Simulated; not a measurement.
CH$_{6}$AlISi. The species carries charge 0 and has multiplicity 1. I: def2 effective core potential. The bonds changed during the relaxation, so this is another structure than the one it started from.

```xyz
10

Al    0.403    0.625   -1.693
C    -0.489    0.443    0.053
Si    0.225   -0.559    1.452
I    -1.934   -0.806   -1.041
H     1.543   -0.416   -2.036
H     0.015    1.865   -2.597
H    -1.080    1.299    0.379
H    -0.813   -1.015    2.415
H     1.200    0.309    2.170
H     0.929   -1.744    0.900
```

Task: List the harmonic frequencies (cm⁻¹, unscaled) at PBE0-D4/def2-TZVP. (Estimate.)

Result: the program gave: 118, 141, 158, 173, 283, 407, 469, 530, 573, 647, 702, 755, 814, 922, 927, 943, 955, 1058, 1933, 1945, 2208, 2219, 2242, 3134.

Task: Is this a minimum?

Result: Yes, all 24 modes are real.

Task: Give the ideal-gas thermochemistry at 298.15 K and 1 bar (rigid rotor, harmonic oscillator; point group C1, symmetry number 1).

Result: Zero-point energy 145.1 kJ/mol; H(298) − E = 167.1 kJ/mol; entropy 365.4 J/(mol·K), of which translation 174.9, rotation 119.9, vibration 70.6; G(298) − E = 58.1 kJ/mol.

Task: And at 400, 500, 600, 800 and 1000 K?

Result: 
| T (K) | H − E (kJ/mol) | S (J/mol/K) | G − E (kJ/mol) |
| --- | --- | --- | --- |
| 400 | 180.0 | 402.4 | 19.0 |
| 500 | 194.4 | 434.6 | -22.9 |
| 600 | 210.2 | 463.4 | -67.8 |
| 800 | 245.0 | 513.2 | -165.6 |
| 1000 | 282.7 | 555.3 | -272.6 |

Wall-clock times of runs on this molecule (10 atoms): PBE0-D4/def2-TZVP relaxation, 30 s; PBE0-D4/def2-TZVP vibrational analysis, 2.8 min. They ran on 4 threads (processor not recorded). The program was a development build.
